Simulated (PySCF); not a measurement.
Intended: Cl$_{3}$Sc, charge +1, doublet, at a GFN2-xTB geometry (such geometries of metal compounds can be far from the true shape) (the multiplicity is a formal guess), B3LYP/6-31G, IEF-PCM(water) (PySCF).

Here is a job for PySCF.
```python
from pyscf import gto, scf, dft, solvent

mol = gto.M(
    atom='''
Sc   -0.59285469    0.10621001    0.13354558
Cl    1.58804288   -0.27680365   -0.36995749
Cl   -0.03563523   -1.25110841    2.00794013
Cl   -0.82005774    1.39671146   -1.80295071
''',
    basis='6-31g',
    charge=1,
    spin=1,
    verbose=3,
)

mf = dft.UKS(mol)
mf.xc = 'b3lyp'
mf = mf.PCM()
mf.with_solvent.method = 'IEF-PCM'
mf.with_solvent.eps = 'water'
mf.kernel()
```

The log (banner, timings and long lists left out):

```
WARN: PCM is an experimental feature. It is still in testing.
Features and APIs may be changed in the future.

Traceback (most recent call last):
  File "input.py", line 21, in <module>
  File "<string>", line 2, in kernel
  File "site-packages/pyscf/scf/hf.py", line 2099, in scf
  File "site-packages/pyscf/scf/hf.py", line 132, in kernel
  File "site-packages/pyscf/solvent/_attach_solvent.py", line 88, in get_veff
  File "site-packages/pyscf/solvent/ddcosmo.py", line 764, in kernel
  File "site-packages/pyscf/solvent/pcm.py", line 470, in _get_vind
  File "site-packages/pyscf/solvent/pcm.py", line 433, in build
TypeError: unsupported operand type(s) for -: 'str' and 'float'
```

Task: Find the mistake and give the fix.

Result: Eps was given the solvent's name. The run stops with an error: `TypeError: unsupported operand type(s) for -: 'str' and 'float'`. Mend: 78.3553.
```diff
 mf.with_solvent.method = 'IEF-PCM'
-mf.with_solvent.eps = 'water'
+mf.with_solvent.eps = 78.3553
 mf.kernel()
```
The mended run converges to -2141.17438 Eh.
